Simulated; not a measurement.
Compare A (`OC1(O)CB1F`) with its isomer B (`BC(F)OC=O`).

Calculated with an electronic-structure code (gas phase, PBE0-D4/def2-TZVP geometries, no zero-point term in ΔE). CCSD(T)/CBS is the MP2 limit (def2-TZVPP, def2-QZVPP) plus CCSD(T) − MP2 in def2-TZVPP, frozen cores. Functionals use def2-TZVPP. Each species was taken in one conformer, which may not be the lowest.

**Question.** Which is lower in electronic energy at CCSD(T)/CBS, and by how much? (Estimate.)

**Answer.** The calculation gave: A, by 76.9 kJ/mol.

**Question.** Give E(B) − E(A) in kJ/mol with MP2/def2-TZVPP, CCSD(T)/def2-TZVPP, r2SCAN-D4, PBE0-D4, HF/def2-TZVPP, CCSD/def2-TZVPP, B2PLYP. (An estimate is asked.)

**Answer.** The program gave: MP2/def2-TZVPP 79.9, CCSD(T)/def2-TZVPP 68.1, r2SCAN-D4 72.8, PBE0-D4 84.3, HF/def2-TZVPP 31.3, CCSD/def2-TZVPP 68.8, B2PLYP 62.1. None reverses the order clearly.

Largest T1 diagnostic: 0.015.

In def2-TZVPP, CCSD(T) changes the Hartree–Fock value by +36.9 kJ/mol (the triples alone add −0.7 kJ/mol) and MP2 changes it by +48.6 kJ/mol. From PBE to PBE0 (25 % exact exchange), in def2-TZVPP and without D4, E(B) − E(A) moves by +6.5 kJ/mol.

Wall times of runs on species here (10 atoms): PBE0-D4/def2-TZVPP single point (2 runs), 1.3 to 2.5 s each; CCSD(T)/def2-TZVPP single point (2 runs), 42 s to 3.1 min each. They ran on 4 threads of Arm Neoverse V1 or Intel Xeon 6975P-C. The hosts were shared, and the program was a development build.
